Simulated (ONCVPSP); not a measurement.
# Building the ONCV potential for copper (Cu) (PBEsol, fully relativistic).

copper, optimised norm-conserving Vanderbilt (ONCV), made with ONCVPSP 4.0.1 (PBEsol, fully relativistic). Core [Ne], reference 3s2 3p6 3d10 4s1. Waves: 3s+4s: rc 1.35 bohr, ncon 3, nbas 7, qcut 7.8 1/bohr, 2 projectors; 3p: rc 1.05 bohr, ncon 4, nbas 8, qcut 10.7 1/bohr, 1 projector; 3d: rc 1.05 bohr, ncon 4, nbas 9, qcut 15.2 1/bohr, local. Local part: the d channel. Core correction: none.

Open shells are filled in proportion to 2j + 1.

All-electron outer shells of the reference configuration (PBEsol, scalar-relativistic, ld1.x):

```csv
shell,level (eV),outermost node (bohr),outermost maximum (bohr)
2p,-916.42,–,0.16
3s,-114.40,0.29,0.61
3p,-72.00,0.26,0.62
3d,-5.06,–,0.60
4s,-4.61,0.89,2.27
```

Task: Does the generator finish with these settings?

Result: Yes, a potential is produced.

Task: Estimate the cutoffs (Ha) at which the residual kinetic energy of the hardest occupied pseudo-wave falls to 1 and 0.1 mHa per electron.

Result: 89 Ha and 101 Ha.

Task: Does the potential have ghost states?

Result: No bound ghost flagged; no localised positive-energy state flagged.

Task: Which valence shell sets the plane-wave cutoff?

Result: 3d: 89 Ha for 1 mHa per electron, against 45 Ha for 3p.

Its largest configuration-test error is -22 meV (3s2 3p6 3d9 4s0). 1 of 4 tests not solved or not reliable.

The ONCVPSP run behind this took 3.4 s of wall time on one thread (processor not recorded).
